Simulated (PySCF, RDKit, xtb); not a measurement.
Isomers of C2H4N2. Gas-phase values, no solvent. One relaxed conformer stands for each flexible species; it need not be the lowest. Strings in code marks are SMILES.

Quantity: electronic energy of isomers of C2H4N2 relative to `CNC#N`, in kcal/mol. Force-field values (RDKit) are differences of steric energies, which aren't made for comparing isomers with other bonds.

Level 1: B3LYP/3-21G // r2SCAN-D4/def2-TZVP (PySCF)
Level 2: PBE/6-31G* // r2SCAN-D4/def2-TZVP (PySCF)
Level 3: GFN2-xTB (xtb)
Level 4: UFF, relaxed from the DFT geometry (RDKit)

```json
[
 {"species": "`[H]/N=C\\N=C` (C–N–C–N torsion 67°)", "level 1": "22.4", "level 2": "9.46", "level 3": "15.0", "level 4": "5.55"},
 {"species": "`NC#CN`", "level 1": "30.6", "level 2": "35.9", "level 3": "31.6", "level 4": "-0.63"},
 {"species": "`CN=C=N`", "level 1": "?", "level 2": "-2.49", "level 3": "-8.90", "level 4": "?"},
 {"species": "`N=C=CN`", "level 1": "29.7", "level 2": "22.0", "level 3": "?", "level 4": "0.01"},
 {"species": "`[H]/N=C\\C=N/[H]` (N–C–C–N torsion 180°)", "level 1": "?", "level 2": "9.26", "level 3": "25.1", "level 4": "1.62"}
]
```

Q: Fill in the missing entries.

A: 
- `CN=C=N`, level 1: 6.56
- `CN=C=N`, level 4: 0.74
- `N=C=CN`, level 3: 26.4
- `[H]/N=C\C=N/[H]` (N–C–C–N torsion 180°), level 1: 22.5
